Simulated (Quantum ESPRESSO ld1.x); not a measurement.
Results of a calculation; reference values are marked as such.
Er+, configuration [Xe] 4f12 6s1. Level of theory: Dirac Kohn-Sham, Engel-Vosko exchange with Perdew-Wang LDA correlation, spin-unpolarised, spherical densities, point nucleus; open shells fill j = l - 1/2 first (ld1.x of Quantum ESPRESSO 7.5).

Unscreened Slater integrals over Kohn-Sham orbitals (eV). Large and small components are both included.

| integral | value |
|---|---|
| F0(4f7/2,4f7/2) | 31.006 |
| F2(4f7/2,4f7/2) | 14.244 |
| F4(4f7/2,4f7/2) | 8.8488 |
| F6(4f7/2,4f7/2) | 6.3425 |
| F0(4f7/2,6s1/2) | 8.5992 |
| G3(4f7/2,6s1/2) | 0.31571 |
| F0(4f7/2,4f5/2) | 31.348 |
| F2(4f7/2,4f5/2) | 14.427 |
| F4(4f7/2,4f5/2) | 8.9672 |
| G2(4f7/2,4f5/2) | 14.389 |
| G4(4f7/2,4f5/2) | 8.9448 |
| G6(4f7/2,4f5/2) | 6.4128 |
| F0(4f7/2,5p3/2) | 19.263 |
| F2(4f7/2,5p3/2) | 6.4597 |
| G2(4f7/2,5p3/2) | 3.5184 |
| G4(4f7/2,5p3/2) | 2.6516 |
| F0(6s1/2,6s1/2) | 6.5906 |
| F0(6s1/2,4f5/2) | 8.6114 |
| G3(6s1/2,4f5/2) | 0.30008 |
| F0(6s1/2,5p3/2) | 8.2315 |
| G1(6s1/2,5p3/2) | 0.67004 |
| F0(4f5/2,4f5/2) | 31.697 |
| F2(4f5/2,4f5/2) | 14.617 |
| F4(4f5/2,4f5/2) | 9.0906 |
| F0(4f5/2,5p3/2) | 19.358 |
| F2(4f5/2,5p3/2) | 6.4039 |
| G2(4f5/2,5p3/2) | 3.4130 |
| G4(4f5/2,5p3/2) | 2.5858 |
| F0(5p3/2,5p3/2) | 16.075 |
| F2(5p3/2,5p3/2) | 8.6124 |

Timing: the calculation behind this took 0.77 s of wall time on one thread (processor not recorded).
